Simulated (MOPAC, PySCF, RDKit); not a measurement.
Positional isomers: azulene methoxy. Isolated molecules, 0 K electronic values unless said otherwise. One relaxed conformer stands for each flexible species; it need not be the lowest. Strings in code marks are SMILES.

Quantity: electronic energy of isomers of C11H10O relative to `COc1cc2cccccc-2c1` (C–O–C–C torsion 0°), in eV. Semi-empirical values (MOPAC) are differences of heats of formation. Force-field values (RDKit) are differences of steric energies, which aren't made for comparing isomers with other bonds.

Level 1: B3LYP-D3(BJ)/def2-TZVP // PBE0-D4/def2-SVP (PySCF)
Level 2: M06-2X/6-31G* // PBE0-D4/def2-SVP (PySCF)
Level 3: AM1 // PBE0-D4/def2-SVP (MOPAC)
Level 4: MMFF94, relaxed from the DFT geometry (RDKit)

```json
[
 {"species": "`COc1cccc2cccc-2c1` (C–O–C–C torsion 180°)", "level 1": "0.205", "level 2": "0.178", "level 3": "0.113", "level 4": "0.168"},
 {"species": "`COc1ccc2cccc-2cc1` (C–O–C–C torsion 0°)", "level 1": "0.059", "level 2": "0.025", "level 3": "0.005", "level 4": "0.190"}
]
```
